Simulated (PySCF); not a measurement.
# NMR data sheet: 3-Chloropyridine

```
Formula                               : C5H4ClN
SMILES                                : Clc1cccnc1
InChI                                 : InChI=1S/C5H4ClN/c6-5-2-1-3-7-4-5/h1-4H
Point group of the computed structure : Cs
Degrees of unsaturation               : 4
Carbon signals                        : 5
Proton signals                        : 4
```

Mapped SMILES: `[Cl:1][c:2]1[cH:3][cH:4][cH:5][n:6][cH:7]1`; H(Xn) means a hydrogen on atom n.

PySCF 2.14.0 with density-fitted response routines calculation with shielding tensors at B97-2/pcSseg-2 (GIAO) and PBE0-D3(BJ)/def2-TZVP geometry; single conformer, relativity neglected, in vacuum.

δ = σ(ref) − σ, references computed at the same level: ¹H (σref 31.64), ¹³C (σref 185.38) vs TMS; NH3 for ¹⁵N (σref 261.75).

| carbon | δC, type | δH (multiplicity) | HMBC from (2–3 bonds) | span of the C tensor (ppm) |
| --- | --- | --- | --- | --- |
| C2 | 144.6, C | – | H(C7), H(C3), H(C4) | 186 |
| C3 | 142.2, CH | 7.80 (d) | H(C7), H(C5), H(C4) | 222 |
| C4 | 129.4, CH | 7.31 (m) | H(C5), H(C3) | 226 |
| C5 | 154.9, CH | 8.72 (d) | H(C7), H(C3), H(C4) | 226 |
| C7 | 157.9, CH | 8.92 (s) | H(C5), H(C3) | 202 |

Other nuclei:
```tsv
atoms	nucleus	environment	δ (ppm)	σ (ppm)
N6	¹⁵N	pyridine-type ring nitrogen	360.0	-98.2
```

1. Carbon types of the structure: 1 × C, 4 × CH, which accounts for all hydrogens.
2. δC 157.9, 154.9: aromatic CH next to a ring nitrogen; the adjacent pyridine-type nitrogen withdraws density from it.
3. δC 144.6: aromatic carbon bearing chlorine.
4. δC 142.2, 129.4: aromatic CH.
5. δH 8.92, 8.72: hydrogen on an aromatic CH next to a ring nitrogen; ring current plus the neighbouring ring nitrogen.
6. δH 7.80, 7.31: hydrogen on an aromatic CH; ring-current deshielding.

Carbons that carry Cl, above all several Cl atoms, come out too deshielded, partly because spin–orbit coupling is missing. Shifts are as computed. Against solution values, carbons near 30 ppm lie about +3 ppm off and those near 130 ppm about +7 ppm; carbons on Cl a further +5 ppm. Of 1211 compounds with measured shifts, 218 miss one by over three times the rms of a fit or turn the order of signals round; such compounds aren't used in these exercises. Experimental scales use liquid or dissolved standards, which lie at an offset from isolated NH3 (liquid NH3: subtract about 20 ppm). Unscaled 15N shifts of sp2 nitrogen come out 20 to 40 ppm too high even then. No couplings were computed; multiplicities are counted from neighbouring protons, with m where these are inequivalent, close in shift, in a saturated or five-membered ring or joined by F or P, and br s for small geminal =CH2 splittings.

Cost: the B97-2/pcSseg-2 NMR shielding run behind this (11 atoms in its input) needed 38 s of wall time on one thread of Arm Neoverse V2, with a peak memory of 1.3 GiB. The host was shared with other jobs.
